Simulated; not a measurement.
Reactions of `CN(C)[Si]Br`.

Computed with an electronic-structure code on PBE0-D4/def2-TZVP structures; ΔE is electronic, products minus reactants. CCSD(T)/CBS is the MP2 limit (def2-TZVPP, def2-QZVPP) plus CCSD(T) − MP2 in def2-TZVPP, frozen cores. This one scheme is used for every species, atoms too. For atomizations the MP2-based limit and the directly extrapolated one differ by several kJ/mol either way, and by 10 to 25 for some Ge, Se and Sn compounds, so smaller differences from it don't rank the levels. DFT in def2-TZVPP. Open shells (•) are unrestricted, without spin–orbit coupling. Spin–orbit coupling would lower the free atoms: a little for C, Si; clearly for Br. Elements past krypton have def2 core potentials. For Br, Ge, Sn outer-core shells are correlated without core-valence functions, so the limit isn't a true one: a few kJ/mol of doubt a bond, and 10 to 20 or more in all where bonds break to atoms. Scalar relativity is left out up to krypton. Each species was taken in one conformer, which may not be the lowest.

| reaction | CCSD(T)/CBS(def2) (kJ/mol) |
| --- | --- |
| `CN(C)[Si]Br` + H₂ → `CN(C)[SiH]` + HBr | 122 |
| `CN(C)[Si]Br` + `CCCCN` → `C[Si]Br` + `CN(C)CCCN` | 138 |
| `CN(C)[Si]Br` → `N=C[SiH2]CBr` | 170 |
| `CN(C)[Si]Br` + `N[SiH](N)F` → `N[Si]Br` + `CN(C)[SiH](N)F` | ? |
| `CN(C)[Si]Br` → Br• + 2 C• + 6 H• + N• + Si• | 4008 |
| `CN(C)[Si]Br` + `CNC` → `CN(C)[Si]N(C)C` + HBr | ? |
| `CN(C)[Si]Br` + `[SH][Ge][Cl]` → `S[Si]Br` + `C[N](C)[Ge][Cl]` | 25 |
| `CN(C)[Si]Br` + NH₃ → `N[Si]Br` + `CNC` | 14 |
| `CN(C)[Si]Br` + CH₃OH → `CO[Si]Br` + `CNC` | ? |
| `CN(C)[Si]Br` + `[OH][Sn]([OH])([F])[F]` → `CN(C)[Si]F` + `[OH][Sn]([OH])([F])[Br]` | -87 |

Fill in the missing values. (Estimate.)

Computed: `CN(C)[Si]Br` + `N[SiH](N)F` → `N[Si]Br` + `CN(C)[SiH](N)F`: +10.8 kJ/mol; `CN(C)[Si]Br` + `CNC` → `CN(C)[Si]N(C)C` + HBr: +59.6 kJ/mol; `CN(C)[Si]Br` + CH₃OH → `CO[Si]Br` + `CNC`: -24.9 kJ/mol.

Largest T1 diagnostic: 0.015, for `CN(C)[SiH]`.

Wall-clock times of runs on species here (2 to 21 atoms): PBE0-D4/def2-TZVPP single point (22 runs), 0.05 to 15 s each on 2 to 4 threads, plus one NVIDIA H100 GPU for 3 of the runs; PBE0-D4/def2-TZVP vibrational analysis (17 runs), 0.15 s to 8.3 min each on 2 to 4 threads. They ran on various AMD EPYC, Arm Neoverse and Intel Xeon processors (where recorded). Some hosts and some GPUs were shared, and the program was a development build.
